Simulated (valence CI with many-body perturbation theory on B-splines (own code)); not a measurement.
**Questions on Lv⁸⁵⁺**

Level of theory: valence CI with perturbative core correlation (CI+MBPT): three valence electrons over a frozen Dirac-Fock core [Ar] 3d10, radial functions for each j: 9 s, 9 p, 8 d, 6 f, 3 g, 1 h, with the one-electron correlation potential Σ1 (screened to all orders), the two-electron term Σ2, the three-electron term Σ3, Breit, model QED; selected single and double excitations, second order for the rest, scaled by the run's own slope (own B-spline code, finite nucleus).

No measured spectrum was set against this ion. As an estimate, large intervals hold to a few tenths of a per cent, small ones and those within an open d or f shell to about a per cent. The start configuration was taken from a lighter ion of the sequence.

Levels are named by their leading jj configuration (3d3/2^4 stands for four electrons in 3d with j = 3/2), which in mixed levels can hold well under half, so a name can repeat and another be missing.

Rates and lifetimes use the calculated energies. Strong lines usually hold to 10 to 20 %, long lifetimes can be off by a factor of two.

What is the ground level?

(4s^2 4p1/2) J=1/2, composition 100 % 4s²4p ²P°, g = 0.641.

How well does LS coupling describe the low levels?

Among the lowest 20 levels the leading LS term, summed over configurations, holds 64 % on average. For single configurations the figures are 63 % in LS and 99 % in jj coupling. Terms mix most in the J = 3/2 level at 128.03 Ry, where the leading one holds 34 %.

What is the ionisation energy?

8659 eV.

What are the static dipole polarisabilities of the lowest levels?

(4s^2 4p1/2) J=1/2 0.00208 bohr³, of which the core gives 0.000231.

Where does the other parity begin?

At (4s 4p1/2^2) J=1/2, 16.15 Ry.

The calculation behind this took 36 s of wall time on one thread of Arm Neoverse V1. The host was shared with other jobs.
